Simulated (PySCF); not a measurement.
Isomers of C5H8N2Si.

All values: PBE0/def2-SVPD (PySCF) at GFN2-xTB geometries, gas phase, one conformer each. Core orbitals are frozen in the response; Δα² is half the sum of the squared differences of the principal polarisabilities.

Question: Rank by HOMO–LUMO gap, lowest first.
A. `CC1=C([SiH3])C=NN=C1`
B. `[CH:1]#[C:2][CH2:3][NH:4][CH2:5][SiH2:6][C:7]#[N:8]` with C2–C3–N4–C5 -78°, C3–N4–C5–Si6 65°, N4–C5–Si6–C7 44°
C. `[CH3:1][C:2]#[C:3][Si@@H:4]([NH2:5])[CH2:6][C:7]#[N:8]` with C3–Si4–N5–H 160° and -59°, C3–Si4–C6–C7 -169°
D. `[N:1]#[C:2][CH2:3][CH2:4][C@H:5]([SiH3:6])[C:7]#[N:8]` with C2–C3–C4–C5 64°, C3–C4–C5–Si6 -175°
E. `[SiH3:1][NH:2][c:3]1[cH:4][cH:5][cH:6][n:7][cH:8]1` with Si1–N2–C3–C4 -179°

Answer: A (4.88 eV), E (5.63 eV), B (6.30 eV), C (7.42 eV), D (8.70 eV).

Question: Rank by polarisability anisotropy Δα, highest first.
A. `c1nncc(C)c1[SiH3]`
B. `[CH2:1]=[N:2][SiH2:3][n:4]1[cH:5][cH:6][cH:7][cH:8]1` with C1–N2–Si3–N4 128°, N2–Si3–N4–C5 47°
C. `[CH:1]#[C:2][CH2:3][NH:4][CH2:5][SiH2:6][C:7]#[N:8]` with C2–C3–N4–C5 -78°, C3–N4–C5–Si6 65°, N4–C5–Si6–C7 44°
D. `[SiH3:1][NH:2][c:3]1[cH:4][cH:5][cH:6][n:7][cH:8]1` with Si1–N2–C3–C4 -179°
E. `[N:1]#[C:2][CH2:3][CH2:4][C@H:5]([SiH3:6])[C:7]#[N:8]` with C2–C3–C4–C5 64°, C3–C4–C5–Si6 -175°

Answer: D (9.47 Å³), A (7.02 Å³), B (6.18 Å³), C (3.04 Å³), E (2.43 Å³).

All values together:

| SMILES | μ (D) | HOMO (eV) | LUMO (eV) | α (Å³) | Δα (Å³) |
| --- | --- | --- | --- | --- | --- |
| [SiH3]Nc1cccnc1 | 3.23 | -6.33 | -0.70 | 14.73 | 9.47 |
| C#CCNC[SiH2]C#N | 3.42 | -6.78 | -0.48 | 13.72 | 3.04 |
| Cc1cnncc1[SiH3] | 4.51 | -6.52 | -1.64 | 14.22 | 7.02 |
| C=N[SiH2]n1cccc1 | 2.80 | -6.09 | -1.22 | 14.28 | 6.18 |
| CC#C[Si@@H](N)CC#N | 5.16 | -7.69 | -0.27 | 14.35 | 9.40 |
| N#CCC[C@H]([SiH3])C#N | 4.30 | -9.01 | -0.30 | 13.41 | 2.43 |

Conformers: `[SiH3:1][NH:2][c:3]1[cH:4][cH:5][cH:6][n:7][cH:8]1` with Si1–N2–C3–C4 -179°; `[CH:1]#[C:2][CH2:3][NH:4][CH2:5][SiH2:6][C:7]#[N:8]` with C2–C3–N4–C5 -78°, C3–N4–C5–Si6 65°, N4–C5–Si6–C7 44°; `[CH2:1]=[N:2][SiH2:3][n:4]1[cH:5][cH:6][cH:7][cH:8]1` with C1–N2–Si3–N4 128°, N2–Si3–N4–C5 47°; `[CH3:1][C:2]#[C:3][Si@@H:4]([NH2:5])[CH2:6][C:7]#[N:8]` with C3–Si4–N5–H 160° and -59°, C3–Si4–C6–C7 -169°; `[N:1]#[C:2][CH2:3][CH2:4][C@H:5]([SiH3:6])[C:7]#[N:8]` with C2–C3–C4–C5 64°, C3–C4–C5–Si6 -175°.

Run times: 6 timed runs behind this (TDDFT PBE0/def2-SVPD; inputs of 16 atoms) took 40 s to 2 min of wall time each (median 54 s), on one thread of Arm Neoverse N1 or Arm Neoverse V2 (where recorded). Some hosts were shared with other jobs, which can slow a run.
